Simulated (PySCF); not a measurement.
Molfile (atoms numbered from 1):
```
C3H11AlO2S2
     RDKit          3D

 19 18  0  0  0  0  0  0  0  0999 V2000
   -1.4016    1.5135   -0.9802 C   0  0  0  0  0  0  0  0  0  0  0  0
   -1.1320   -0.2754   -0.9832 S   0  0  0  0  0  0  0  0  0  0  0  0
   -2.8948   -1.0593    0.5937 Al  0  0  0  0  0  4  0  0  0  0  0  0
    0.2265   -0.4494    0.1862 C   0  0  0  0  0  0  0  0  0  0  0  0
    1.7815    0.1425   -0.5381 S   0  0  0  0  0  6  0  0  0  0  0  0
    2.9997   -0.3512    0.6634 C   0  0  0  0  0  0  0  0  0  0  0  0
    1.7247    1.6029   -0.5523 O   0  0  0  0  0  0  0  0  0  0  0  0
    2.0142   -0.6091   -1.7615 O   0  0  0  0  0  0  0  0  0  0  0  0
   -1.6183    1.8587    0.0402 H   0  0  0  0  0  0  0  0  0  0  0  0
   -2.2741    1.6821   -1.6253 H   0  0  0  0  0  0  0  0  0  0  0  0
   -0.5137    2.0127   -1.3862 H   0  0  0  0  0  0  0  0  0  0  0  0
   -2.5217    0.0025    1.7450 H   0  0  0  0  0  0  0  0  0  0  0  0
   -4.1982   -0.7936   -0.2909 H   0  0  0  0  0  0  0  0  0  0  0  0
   -2.3263   -2.5461    0.7829 H   0  0  0  0  0  0  0  0  0  0  0  0
    0.0214    0.1018    1.1168 H   0  0  0  0  0  0  0  0  0  0  0  0
    0.3246   -1.5263    0.3887 H   0  0  0  0  0  0  0  0  0  0  0  0
    3.9512    0.0215    0.2590 H   0  0  0  0  0  0  0  0  0  0  0  0
    3.0208   -1.4458    0.7337 H   0  0  0  0  0  0  0  0  0  0  0  0
    2.7854    0.1251    1.6282 H   0  0  0  0  0  0  0  0  0  0  0  0
  2  1  1  1
  2  3  1  0
  2  4  1  0
  4  5  1  0
  5  6  1  0
  5  7  2  0
  5  8  2  0
  1  9  1  0
  1 10  1  0
  1 11  1  0
  3 12  1  0
  3 13  1  0
  3 14  1  0
  4 15  1  0
  4 16  1  0
  6 17  1  0
  6 18  1  0
  6 19  1  0
M  CHG  2   2   1   3  -1
M  END
```

Geometry: PBE0-D3(BJ)/def2-SVP; GIAO shifts from PySCF, gas phase, non-relativistic, averaged over equivalent atoms.

At PBE0/pcSseg-1 (212 basis functions, 41 s wall time on 1 thread of an Arm Neoverse V1, shared host):
```csv
atoms,δ (ppm)
C4,63.2
C6,45.5
C1,24.4
S5,298.5
S2,-67.6
Al3,77.8
O7,233.7
O8,225.7
H12/H13/H14,4.06
H16,3.39
H15,3.31
H17/H18/H19,2.76
H9/H10/H11,2.62
```

Chemical shifts δ = σref − σ; ¹³C (σ = 184.41 ppm), ¹H (σ = 31.27 ppm) vs TMS; ³³S (σ = 495.66 ppm) vs CS2; ²⁷Al (σ = 489.28 ppm) against AlH4-; ¹⁷O (σ = 334.56 ppm) vs H2O, all at this level.

Problem. Estimate the result of repeating the calculation with HF/pcSseg-1.

Solution. 
```csv
atoms,δ at HF/pcSseg-1,change
C4,53.4,-9.8
C6,40.5,-5.0
C1,20.5,-3.9
S5,289.9,-8.6
S2,-115.7,-48.1
Al3,59.0,-18.8
O7,177.4,-56.3
O8,169.8,-55.9
H12/H13/H14,3.71,-0.35
H16,3.05,-0.34
H15,3.06,-0.25
H17/H18/H19,2.71,-0.05
H9/H10/H11,2.69,+0.07
```

Referencing at the same level of theory: ¹³C (190.85 ppm) and ¹H (31.69 ppm) vs TMS; ³³S (513.52 ppm) vs CS2; AlH4- for ²⁷Al (516.24 ppm); H2O for ¹⁷O (333.31 ppm).

The largest change is at O7 (S=O oxygen). Cost: 212 basis functions, 22 s wall time on 1 thread of an Arm Neoverse V1, shared host. The order of the carbon signals is the same at both levels.

Experimental scales use liquid or dissolved standards, which lie at an offset from isolated H2O (liquid H2O: subtract about 36 ppm).
